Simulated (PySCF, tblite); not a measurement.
What does the GFN2-xTB structure of InChI=1S/C5H14P2S/c1-5(2)7(8)4-3-6/h5,7H,3-4,6H2,1-2H3 look like in three dimensions?

Z-matrix in Å and degrees, rows numbered from 1:
```
C 
C   1  1.5225
C   2  1.5235  1  112.84
P   2  1.8588  1  112.39  3   124.93
S   4  1.9276  2  114.80  1   172.97
C   4  1.8445  2  106.79  1   -58.76
C   6  1.5221  4  108.37  2  -175.50
P   7  1.8599  6  109.25  4   -55.48
H   1  1.0881  2  110.93  3   -55.18
H   1  1.0893  2  110.87  3  -176.05
H   1  1.0884  2  109.88  3    64.36
H   2  1.1004  1  109.40  3  -121.08
H   3  1.0892  2  110.92  1    53.86
H   3  1.0901  2  109.95  1   174.03
H   3  1.0881  2  110.54  1   -66.20
H   4  1.4010  2   99.69  1    47.54
H   6  1.0934  4  109.57  2    63.03
H   6  1.0959  4  107.78  2   -55.70
H   7  1.0931  6  111.44  4  -178.99
H   7  1.0960  6  109.03  4    60.88
H   8  1.3916  7   95.53  6  -171.88
H   8  1.3973  7   95.70  6   -78.93
```

All 3 C–C bonds measure 1.522 to 1.524 Å. P4 (phosphorus bonded to 2 C, S and H) is distorted tetrahedral (angles from 99.7° to 116.6°). Of the pairs four or more bonds apart, P8···H16 is among the closest relative to their van der Waals radii: 2.82 Å, 94 % of the sum of Bondi's values. P8 (phosphine phosphorus) is pyramidal (angles 95.7°, 95.5° and 92.4°, sum 283.6°, 0.80 Å off the plane of its three neighbours).

Structure optimised with GFN2-xTB, isolated species.

Point group: C1 (no symmetry element, even within 0.4 Å). Its GFN2-xTB frequencies are all real (lowest 42 cm⁻¹). One conformer, not necessarily the lowest (C1–C2–P4–S5 173°, C2–P4–C6–C7 -175°, P4–C6–C7–P8 -55°, C6–C7–P8–H -172° and -79°).

All values are computed, not measured.

Cost: one of the runs behind this, the PBE0/pcSseg-1 NMR shielding run (22 atoms in its input), took 42 s (wall time) on one thread (processor not recorded).
